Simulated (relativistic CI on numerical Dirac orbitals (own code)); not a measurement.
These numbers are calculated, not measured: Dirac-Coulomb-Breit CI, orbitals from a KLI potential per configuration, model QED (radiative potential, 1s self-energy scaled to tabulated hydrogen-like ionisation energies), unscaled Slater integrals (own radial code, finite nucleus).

CI space (outside the closed core [Ar] 3d10): 4s2 4p6 4d10 4f12, 4s2 4p6 4d10 4f11 5s, 4s2 4p6 4d9 4f13, 4s2 4p6 4d10 4f10 5s2, 4s2 4p6 4d10 4f11 5p, 4s2 4p6 4d8 4f14, 4s2 4p6 4d10 4f10 5s 5p, 4s2 4p5 4d10 4f13, 4s2 4p6 4d10 4f11 5d, 4s2 4p6 4d10 4f10 5p2, 4s2 4p6 4d10 4f10 5s 5d, 4s2 4p6 4d9 4f12 5s, 4s2 4p6 4d9 4f11 5s2, 4s2 4p6 4d10 4f11 5f, 4s 4p6 4d10 4f13, 4s2 4p4 4d10 4f14, 4s2 4p6 4d10 4f11 6s, 4s2 4p6 4d9 4f12 5p, 4s2 4p6 4d8 4f13 5s, 4s2 4p6 4d10 4f11 5g, 4s2 4p6 4d10 4f11 6p, 4s2 4p6 4d10 4f11 6d, 4s2 4p5 4d9 4f14, 4s2 4p6 4d8 4f13 5d, 4s2 4p5 4d10 4f12 5s, 4s2 4p6 4d10 4f11 7s, 4p6 4d10 4f14, 4s 4p6 4d9 4f14, 4s2 4p4 4d10 4f13 5s, 4s 4p6 4d10 4f12 5s, 4s 4p5 4d10 4f14, 4s 4p5 4d10 4f13 5s, 4s 4p6 4d10 4f12 6s. Levels of other configurations are missing.

At this charge energies of transitions that change n are usually good to better than 1 %, and those within a shell (Δn = 0) to a few per cent. Terms inside the open d or f shell come out 10 to 20 % too wide with unscaled integrals.

Outline of the computed level scheme of Pa XXXIV. Lowest level of each configuration: 4s2 4p6 4d10 4f12 3H_6 at 0.000 eV; 4s2 4p6 4d10 4f11 5s 5I°_8 at 173.061 eV.

Some strong electric-dipole decays among the lowest 45 levels: 4s2 4p6 4d10 4f11 5s 3D°_1 → 4s2 4p6 4d10 4f12 1D_2 (6.2e+06 s⁻¹); 4s2 4p6 4d10 4f11 5s 3P°_2 → 4s2 4p6 4d10 4f12 1D_2 (4.4e+06 s⁻¹); 4s2 4p6 4d10 4f11 5s 3F°_3 → 4s2 4p6 4d10 4f12 1D_2 (3.7e+06 s⁻¹); 4s2 4p6 4d10 4f11 5s 3D°_3 → 4s2 4p6 4d10 4f12 3F_4 (3.0e+06 s⁻¹); 4s2 4p6 4d10 4f11 5s 3D°_2 → 4s2 4p6 4d10 4f12 1D_2 (2.4e+06 s⁻¹); 4s2 4p6 4d10 4f11 5s 3H°_6 → 4s2 4p6 4d10 4f12 3H_6 (2.3e+06 s⁻¹); 4s2 4p6 4d10 4f11 5s 3I°_6 → 4s2 4p6 4d10 4f12 3H_5 (1.7e+06 s⁻¹); 4s2 4p6 4d10 4f11 5s 3G°_4 → 4s2 4p6 4d10 4f12 3F_4 (1.7e+06 s⁻¹).

LS names give the leading component of a level, which can be under half, so a name can repeat, a term be missing and a line seem to break the LS rules.

Cost: the calculation behind this took 18 s (wall time) on one thread (processor not recorded).
